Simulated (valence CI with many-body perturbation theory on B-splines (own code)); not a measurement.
# Lr³⁸⁺ in brief

Computed by relativistic CI+MBPT: five valence electrons over a frozen Dirac-Fock core [Kr] 4d10 4f14, a basis of 9 s, 9 p, 8 d, 6 f, 3 g, 1 h functions for each j, with the one-electron correlation potential Σ1 (screened to all orders), the two-electron term Σ2, the three-electron term Σ3, Breit, model QED; selected single and double excitations, second order for the rest (own B-spline code, finite nucleus).

The last digits are not significant, and no measured levels were compared; by estimate large intervals hold to a few tenths of a per cent, small ones and those within an open d or f shell to about a per cent. The list stops below the first excitations out of the core.

Levels are named by their leading jj configuration (3d3/2^4 stands for four electrons in 3d with j = 3/2), which in mixed levels can hold well under half, so a name can repeat and another be missing.

Rates and lifetimes use the calculated energies. Strong lines usually hold to 10 to 20 %, long lifetimes can be off by a factor of two.

(1) What is the ground level?

(2) Among levels below 2250500 cm⁻¹, which E1 lines absorb most strongly from the ground level?

(3) What is the ionisation energy?

(4) Name the longest-lived excited levels whose lifetime is computed, and their main decay.

(5) How well does LS coupling describe the low levels?

(6) Where does the other parity begin?

Answers

(1) (5s^2 5p1/2^2 5p3/2) J=3/2, composition 48 % 5s²5p³ ²P° + 27 % 5s²5p³ ²D° + 24 % 5s²5p³ ⁴S°, g = 1.345.

(2) to (5s 5p1/2^2 5p3/2^2) J=3/2 at 4.972 nm, f = 0.554; to (5s^2 5p1/2^2 5d5/2) J=5/2 at 7.238 nm, f = 0.549; to (5s 5p1/2^2 5p3/2^2) J=5/2 at 5.229 nm, f = 0.201.

(3) 1398 eV; NIST lists 1410 ± 70 eV (theoretical).

(4) (5s^2 5p1/2 5p3/2^2) J=5/2 at 1205500 cm⁻¹ lives 86.8 ns, mostly by E2 to (5s^2 5p1/2^2 5p3/2) J=3/2; (5s^2 5p1/2 5p3/2^2) J=1/2 at 1247900 cm⁻¹ lives 47.6 ns, mostly by M1 to (5s^2 5p1/2^2 5p3/2) J=3/2; (5s^2 5p1/2 5p3/2^2) J=3/2 at 1173700 cm⁻¹ lives 34.4 ns, mostly by M1 to (5s^2 5p1/2^2 5p3/2) J=3/2.

(5) Among the lowest 9 levels the leading LS term, summed over configurations, holds 62 % on average. For single configurations the figures are 62 % in LS and 98 % in jj coupling. Terms mix most in the J = 5/2 level at 1381500 cm⁻¹, where the leading one holds 34 %.

(6) At (5s^2 5p1/2^2 5d3/2) J=3/2, 1126900 cm⁻¹.

The calculation behind this took 2.3 min (wall time) on one thread of Arm Neoverse V2. The host was shared with other jobs.
